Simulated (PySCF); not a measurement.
Structure problem from calculated spectra and properties.

Elements present: C, H, O and Si. Monoisotopic mass: 130.0450 u.

| Property | Result |
| --- | --- |
| Dipole | 1.45 D [B3LYP/def2-SVPD] |
| 1H NMR | chemical shifts (computed TMS as zero) by class: 6.45 (1 H), 5.03 (1 H), 4.93 (3 H), 4.62 (1 H), 4.32 (1 H), 4.03 (1 H), 1.85 (1 H), 1.84 (1 H) ppm [GIAO PBE0/pcSseg-1] |
| UV, strongest line | among the 8 lowest singlet transitions: S7 at 6.84 eV (181 nm, f = 0.067) [TDDFT B3LYP/def2-SVPD] |
| NMR, other nuclei | isotropic shieldings of nuclei other than C and H, by class: 223 (1 O), 298 (1 O), 393 (1 Si) ppm [GIAO PBE0/pcSseg-1] |
| 13C NMR | chemical shifts (computed TMS as zero) by class: 151.5 (1 C), 111.5 (1 C), 68.5 (1 C), 66.0 (1 C), 34.0 (1 C) ppm [GIAO PBE0/pcSseg-1] |
| Triplet | lowest triplet excitation (Tamm–Dancoff): 4.28 eV [TDA B3LYP/def2-SVPD] |
| Rotational structure | rotational constants A, B, C: 4.571, 0.945, 0.819 GHz [GFN2-xTB] |

The electronic properties come from PySCF, for the isolated species, density fitting. Levels stand in brackets. One conformer (not necessarily the lowest) at the GFN2-xTB geometry, without solvent, vibrations or thermal averaging. NMR classes are plain means over equivalent atoms (diastereotopic ones count apart unless rotation or inversion swaps them), as if these changed places fast.

Q: Which formula fits the mass and the elements?

A: C5H10O2Si (calculated 130.0450). No other formula that holds each of these elements comes within 0.0003 u with a fitting electron parity and a possible valence count.

Q: Give a SMILES that accounts for the data.

A: Numbering: `[SiH3:1][O:2][C@H:3]1[CH:4]=[CH:5][O:6][CH2:7][CH2:8]1`. Its formula, C5H10O2Si, gives 2 degrees of unsaturation: 1 ring and 1 π bond in the structure found. 5 carbons fall into 5 classes; from least to most shielded: vinylic carbon bearing oxygen [C5] (151.5 ppm), alkene CH carbon [C4] (111.5 ppm), ring sp3 carbon bound to oxygen [C3] (68.5 ppm), ring sp3 carbon bound to oxygen [C7] (66.0 ppm), ring CH2 carbon [C8] (34.0 ppm). Hydrogen classes from least to most shielded: 1 H on a vinylic carbon bearing oxygen, C5 (6.45 ppm), 1 H on an alkene CH carbon, C4 (5.03 ppm), 3 H on an oxygen-bound silicon, Si1 (4.93 ppm), 1 H on an sp3 carbon bound to oxygen, C3 (4.62 ppm), 1 H on an sp3 carbon bound to oxygen, C7 (4.32 ppm), 1 H on an sp3 carbon bound to oxygen, C7 (4.03 ppm), 1 H on a ring CH2 carbon, C8 (1.85 ppm), 1 H on a ring CH2 carbon, C8 (1.84 ppm). The other shieldings belong to: 223 ppm, cyclic ether oxygen [O6]; 298 ppm, silyl ether oxygen [O2]; 393 ppm, oxygen-bound silicon [Si1]. The optimised geometry has point group C1 and is an asymmetric top. Structure: `O1C=C[C@@H](CC1)O[SiH3]`. Computed isomers that give other values at the same levels: `C[SiH](C)CC(=O)C=O` (rotational constant A: 2.358 GHz; this holds for the one conformer computed); `C=CCO[Si@H](C)C=O` (13C chemical shifts (computed TMS as zero) by class: 253.6 (1 C), 143.7 (1 C), 118.5 (1 C), 68.1 (1 C), -4.6 (1 C) ppm); `C=C1O[SiH2]CC[C@H]1O` (13C chemical shifts (computed TMS as zero) by class: 168.1 (1 C), 91.7 (1 C), 74.3 (1 C), 30.6 (1 C), 6.1 (1 C) ppm). The assignments are read from this structure; whether some other isomer fits the data as well wasn't checked. The mirror image fits equally.

Cost: 5 timed runs behind this (inputs of 18 atoms) took 46 to 96 s of wall time each (median 77 s), on one thread of various Arm Neoverse processors. Of these: PBE0/pcSseg-1 NMR shielding (3 runs), 46 to 77 s each; TDDFT B3LYP/def2-SVPD, 96 s. The times give a sense of scale, and aren't a controlled comparison. The hosts were shared with other jobs, which can slow a run.
